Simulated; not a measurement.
Harmonic frequencies (cm⁻¹) at PBE0-D4/def2-TZVP from the program: 45, 87, 123, 135, 214, 256, 300, 514, 579, 611, 698, 707, 769, 883, 923, 931, 953, 962, 989, 1137, 1145, 1222, 1460, 1489, 1504, 2207, 2215, 2244, 2249, 2273, 3024, 3088, 3105.

Each molecule was computed in one conformer, which needn't be the lowest.

(1) Which molecule is it?
A. `CN([SiH3])[SiH2]Cl`
B. `C[SiH2]N[SiH3]`
C. `C[SiH2]N[SiH2]Cl`
D. `NC[SiH2][SiH2]Cl`

Answers

(1) A.

Wall-clock times of runs on species here: PBE0-D4/def2-TZVP vibrational analysis (4 runs), 87 s to 4.1 min each. They ran on 4 threads of various AMD EPYC, Arm Neoverse and Intel Xeon processors (where recorded). Some shared hosts; development build.
